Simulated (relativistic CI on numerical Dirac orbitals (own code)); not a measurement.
Radial Dirac CI calculation of Th37+: levels, rates and radial parameters.

Command:

```sh
python run_levels.py task.json out
```

Input:

```
atom Th  Z=90  charge=37  electrons=53
nucleus A=232  rms_radius_fm=5.7848
hamiltonian dirac-coulomb  breit=on  qed=on  c_scale=1
orbitals kli  potential=per-configuration
slater_scale 1
correlation none
mixing on
configurations
  [Kr] 4d10 4f7
  [Kr] 4d9 4f8
  [Kr] 4d10 4f6 5s
  [Kr] 4d10 4f6 5p
end
```

Hardware: one thread of Neoverse-V1, on a shared host. Rates were computed among at most 200 levels.

Q: How large is the problem, and how long does it take?

A: 5323 determinants at the lowest M give 5323 levels; 32 SCF iterations in all; about 6.3 s of CPU and 0.18 GiB at the peak.
